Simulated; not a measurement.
H₂Al₂Cl₄O₂, charge -1, doublet, at a GFN2-xTB geometry of the parent state (such geometries of metal compounds can be far from the true shape) (a state made from the parent by changing its charge; the spin is typed, not shown lowest) (a gas-phase anion, which may not be bound at this level); SVWN5/STO-3G.

The input:
Input:
```yaml
crystal:
  periodic: [false, false, false]
  atoms:
    - {symbol: Al, position_ang: [1.39554488, 0.13234819, -0.00591138]}
    - {symbol: Al, position_ang: [-1.39554488, -0.13234819, 0.00591138]}
    - {symbol: O, position_ang: [-0.11388515, 1.20008639, -0.01735302]}
    - {symbol: H, position_ang: [-0.20429387, 2.15278539, -0.03112887]}
    - {symbol: Cl, position_ang: [2.32316082, 0.24642157, 1.79528616]}
    - {symbol: Cl, position_ang: [2.31291134, 0.19324596, -1.81492406]}
    - {symbol: O, position_ang: [0.11388515, -1.20008639, 0.01735302]}
    - {symbol: H, position_ang: [0.20429387, -2.15278539, 0.03112887]}
    - {symbol: Cl, position_ang: [-2.31291134, -0.19324596, 1.81492406]}
    - {symbol: Cl, position_ang: [-2.32316082, -0.24642157, -1.79528616]}
basis:
  gaussian:
    orbitals: STO-3G
hamiltonian:
  xc: {name: SVWN5}
total_charge: -1
magnetization: {spin_polarized: false, initial_magnetization: 1}
```

Task: Predict the main parts of the log of this run.

Result: 
```
Functional definition: SVWN5
759 factors; integrals over basis functions are off by at most 7.4e-5 eV
mean field evaluation 1: about -66401.1935 eV, gradient 3.4e1 eV
mean field evaluation 2: about -66401.1605 eV, gradient 3.4e1 eV
mean field evaluation 4: about -66405.4528 eV, gradient 1.4e0 eV
mean field evaluation 8: about -66405.4609 eV, gradient 3.3e-2 eV
mean field evaluation 16: about -66269.6512 eV, gradient 1.9e2 eV
mean field evaluation 32: about -66255.9138 eV, gradient 2.3e2 eV
mean field -66405.46087809 eV, -2440.3556760319 hartree, gradient 7.0e-6 eV, S^2 0.750000; 0 other end points of the search recorded, 0 dependent functions left out
reference -66405.46090218 eV, -2440.3556769172 hartree; 57, 56 occupied and 9, 10 virtual orbitals, 759 factors
Total energy: -66405.46090218 eV, -2440.3556769172 hartree
```
